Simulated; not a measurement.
Values are calculated unless marked as measured or tabulated.
Exchange energies: the exact (Fock) value of the Kohn-Sham orbitals and density-functional approximations, as 100 (|E| - |E exact|)/|E exact|, negative where the magnitude is too small. Species: Lu2+ [Xe] 4f14 6s1; Og [Rn] 5f14 6d10 7s2 7p6; Au [Xe] 4f14 5d10 6s1; Sb [Kr] 4d10 5s2 5p3. Code: a radial shooting solver on a logarithmic mesh with Libxc functionals. Model: non-relativistic Kohn-Sham, PBE, spin-polarised, spherical densities, point nucleus. Every spin shell is full or empty, so the densities are truly spherical. Functionals are evaluated on that one density, not self-consistently.

[
 {"functional": "exact (hartree)", "Lu2+": "-282.129", "Og": "-645.760", "Au": "-338.083", "Sb": "-163.751"},
 {"functional": "LDA", "Lu2+": "-3.82", "Og": "-3.22", "Au": "-3.78", "Sb": "-4.82"},
 {"functional": "B88", "Lu2+": "+0.30", "Og": "+0.01", "Au": "+0.10", "Sb": "+0.01"},
 {"functional": "OPTX", "Lu2+": "+1.97", "Og": "+2.29", "Au": "+1.92", "Sb": "+1.24"},
 {"functional": "APBE", "Lu2+": "+0.50", "Og": "+0.14", "Au": "+0.29", "Sb": "+0.30"},
 {"functional": "revTPSS", "Lu2+": "-0.70", "Og": "-0.90", "Au": "-0.87", "Sb": "-0.93"},
 {"functional": "r2SCAN", "Lu2+": "+0.01", "Og": "-0.30", "Au": "-0.15", "Sb": "-0.11"},
 {"functional": "Tao-Mo", "Lu2+": "-0.62", "Og": "-0.85", "Au": "-0.80", "Sb": "-0.82"},
 {"functional": "TASK", "Lu2+": "-1.79", "Og": "-1.61", "Au": "-1.81", "Sb": "-2.23"}
]

Cost: 4 timed runs behind this needed 0.25 to 0.42 s of wall time each, on one thread (processor not recorded).
